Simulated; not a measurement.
Gas-phase electronic energies from the program, PBE0-D4/def2-TZVP geometries. CBS: MP2 limit from def2 TZ/QZ plus the TZ coupled-cluster correction, frozen cores. DFT in def2-TZVPP. B3LYP here is the variant with VWN-RPA as its local correlation; programs differ in this. HSE06 is defined as in plane-wave codes. Each species was taken in one conformer, which may not be the lowest.

`[CH3][Al]([SiH3])[Cl]` + `N[SiH](O)Cl` → `N[SiH](Cl)O[SiH3]` + `[CH3][AlH][Cl]`  (cleavage of the Si–Al bond)

`[CH3][Al]([SiH3])[Cl]`:

Z-matrix (Å, degrees):
```
C
Al 1 1.942
H 1 1.095 2 110.6
H 1 1.095 2 110.6 3 -117.8
H 1 1.092 2 112.4 3 121.1
Si 2 2.450 1 124.8 3 58.9
Cl 2 2.111 1 118.4 3 -121.0
H 6 1.492 2 110.4 1 -59.1
H 6 1.488 2 112.9 1 179.9
H 6 1.492 2 110.4 1 58.8
```

`N[SiH](O)Cl`:

Cartesian coordinates in Å:
```
N 0.158 -1.044 -0.584
Si 0.102 0.559 -0.020
O -1.226 0.815 0.893
Cl 1.849 0.793 1.041
H 1.039 -1.511 -0.718
H -0.568 -1.420 -1.170
H 0.047 1.633 -1.029
H -1.402 0.176 1.588
```

`N[SiH](Cl)O[SiH3]`:

```xyz
11

N    -0.656   -0.969   -1.924
Si   -0.114   -1.024   -0.322
Cl   -1.612   -1.303    1.083
O     0.584    0.394    0.032
Si    0.732    1.511    1.228
H    -1.181   -0.179   -2.264
H    -0.915   -1.819   -2.398
H     0.802   -2.168   -0.163
H     1.806    2.449    0.823
H    -0.542    2.253    1.395
H     1.096    0.855    2.509
```

`[CH3][AlH][Cl]`:

```xyz
7

C    -0.354   -0.262   -0.829
Al    0.320    0.161    0.938
Cl    1.415    1.936    1.227
H     0.040   -1.226   -1.169
H    -0.091    0.494   -1.571
H    -1.444   -0.362   -0.813
H     0.112   -0.741    2.216
```

```json
{"level": "LDA (SPW92)", "ΔE (kJ/mol)": "-68.4", "difference from CCSD(T)/CBS": "26.3"}
{"level": "revPBE-D4", "ΔE (kJ/mol)": "-70.8", "difference from CCSD(T)/CBS": "23.9"}
{"level": "BLYP-D4", "ΔE (kJ/mol)": "-91.5", "difference from CCSD(T)/CBS": "3.2"}
{"level": "r2SCAN-D4", "ΔE (kJ/mol)": "-88.3", "difference from CCSD(T)/CBS": "6.4"}
{"level": "B97M-V", "ΔE (kJ/mol)": "-100.5", "difference from CCSD(T)/CBS": "-5.8"}
{"level": "PBE0-D4", "ΔE (kJ/mol)": "-76.6", "difference from CCSD(T)/CBS": "18.1"}
{"level": "B3LYP-D4", "ΔE (kJ/mol)": "-96.8", "difference from CCSD(T)/CBS": "-2.1"}
{"level": "r2SCANh-D4", "ΔE (kJ/mol)": "-89.7", "difference from CCSD(T)/CBS": "5.0"}
{"level": "r2SCAN0-D4", "ΔE (kJ/mol)": "-91.8", "difference from CCSD(T)/CBS": "2.9"}
{"level": "HSE06-D4", "ΔE (kJ/mol)": "-76.2", "difference from CCSD(T)/CBS": "18.5"}
{"level": "BHLYP-D4", "ΔE (kJ/mol)": "-108.1", "difference from CCSD(T)/CBS": "-13.4"}
{"level": "CAM-B3LYP-D4", "ΔE (kJ/mol)": "-102.9", "difference from CCSD(T)/CBS": "-8.2"}
{"level": "ωB97M-V", "ΔE (kJ/mol)": "-98.8", "difference from CCSD(T)/CBS": "-4.1"}
{"level": "B2PLYP", "ΔE (kJ/mol)": "-98.3", "difference from CCSD(T)/CBS": "-3.6"}
{"level": "PBE-QIDH", "ΔE (kJ/mol)": "-89.4", "difference from CCSD(T)/CBS": "5.3"}
{"level": "PBE", "ΔE (kJ/mol)": "-65.4", "difference from CCSD(T)/CBS": "29.3"}
{"level": "revPBE", "ΔE (kJ/mol)": "-64.0", "difference from CCSD(T)/CBS": "30.7"}
{"level": "BLYP", "ΔE (kJ/mol)": "-86.6", "difference from CCSD(T)/CBS": "8.1"}
{"level": "r2SCAN", "ΔE (kJ/mol)": "-87.7", "difference from CCSD(T)/CBS": "7.0"}
{"level": "PBE0", "ΔE (kJ/mol)": "-74.7", "difference from CCSD(T)/CBS": "20.0"}
{"level": "B3LYP", "ΔE (kJ/mol)": "-93.2", "difference from CCSD(T)/CBS": "1.5"}
{"level": "r2SCANh", "ΔE (kJ/mol)": "-89.1", "difference from CCSD(T)/CBS": "5.6"}
{"level": "r2SCAN0", "ΔE (kJ/mol)": "-91.1", "difference from CCSD(T)/CBS": "3.6"}
{"level": "HSE06", "ΔE (kJ/mol)": "-74.4", "difference from CCSD(T)/CBS": "20.3"}
{"level": "BHLYP", "ΔE (kJ/mol)": "-105.8", "difference from CCSD(T)/CBS": "-11.1"}
{"level": "CAM-B3LYP", "ΔE (kJ/mol)": "-101.0", "difference from CCSD(T)/CBS": "-6.3"}
{"level": "LC-ωPBE", "ΔE (kJ/mol)": "-85.5", "difference from CCSD(T)/CBS": "9.2"}
{"level": "RPA@PBE/def2-TZVPP", "ΔE (kJ/mol)": "-96.0", "difference from CCSD(T)/CBS": "-1.3"}
{"level": "HF/def2-SVP", "ΔE (kJ/mol)": "-113.4", "difference from CCSD(T)/CBS": "-18.7"}
{"level": "MP2/def2-SVP", "ΔE (kJ/mol)": "-99.0", "difference from CCSD(T)/CBS": "-4.3"}
{"level": "CCSD(T)/def2-SVP", "ΔE (kJ/mol)": "-91.7", "difference from CCSD(T)/CBS": "3.0"}
{"level": "MP2/def2-TZVPP", "ΔE (kJ/mol)": "-102.1", "difference from CCSD(T)/CBS": "-7.4"}
{"level": "SCS-MP2/def2-TZVPP", "ΔE (kJ/mol)": "-106.8", "difference from CCSD(T)/CBS": "-12.1"}
{"level": "CCSD(T)/def2-TZVPP", "ΔE (kJ/mol)": "-93.6", "difference from CCSD(T)/CBS": "1.1"}
{"level": "HF/def2-QZVPP", "ΔE (kJ/mol)": "-124.0", "difference from CCSD(T)/CBS": "-29.3"}
{"level": "MP2/def2-QZVPP", "ΔE (kJ/mol)": "-103.8", "difference from CCSD(T)/CBS": "-9.1"}
{"level": "SCS-MP2/def2-QZVPP", "ΔE (kJ/mol)": "-108.3", "difference from CCSD(T)/CBS": "-13.6"}
{"level": "HF/CBS(def2)", "ΔE (kJ/mol)": "-124.4", "difference from CCSD(T)/CBS": "-29.7"}
{"level": "MP2/CBS(def2)", "ΔE (kJ/mol)": "-103.2", "difference from CCSD(T)/CBS": "-8.5"}
{"level": "CCSD/CBS(def2)", "ΔE (kJ/mol)": "-98.3", "difference from CCSD(T)/CBS": "-3.6"}
{"level": "CCSD(T)/CBS", "ΔE (kJ/mol)": "-94.7", "difference from CCSD(T)/CBS": "0"}
```

Largest T1 diagnostic among the species: 0.011.

In def2-TZVPP, CCSD(T) changes the Hartree–Fock value by +27.5 kJ/mol (the triples alone add +3.6 kJ/mol) and MP2 changes it by +19.0 kJ/mol. From PBE to PBE0 (25 % exact exchange), in def2-TZVPP and without D4, ΔE moves by −9.3 kJ/mol.

CCSD(T)/CBS has its own doubt, a few kJ/mol and more with outer-core shells, so smaller differences from it don't rank the levels.

Wall times of runs on species here (7 to 11 atoms): BLYP-D4/def2-TZVPP single point (4 runs), 1.2 to 2.8 s each on 2 threads, plus one NVIDIA H100 GPU for one of the runs; PBE0-D4/def2-TZVPP single point (4 runs), 1.9 to 4.1 s each on 2 threads, plus one NVIDIA H100 GPU for one of the runs; CCSD(T)/def2-SVP single point (4 runs), 1.1 to 9 s each on 2 threads; r2SCAN0-D4/def2-TZVPP single point (4 runs), 2.3 to 7.5 s each on 2 threads, plus one NVIDIA H100 GPU for one of the runs; wB97M-V/def2-TZVPP single point (4 runs), 3.5 to 16 s each on 2 threads, plus one NVIDIA H100 GPU for one of the runs; PBE0-D4/def2-TZVP vibrational analysis (4 runs), 54 s to 2.2 min each on 2 threads, plus one NVIDIA H100 GPU for one of the runs. The processor was AMD EPYC 7R13 (where recorded). Some hosts and some GPUs were shared, and the program was a development build.
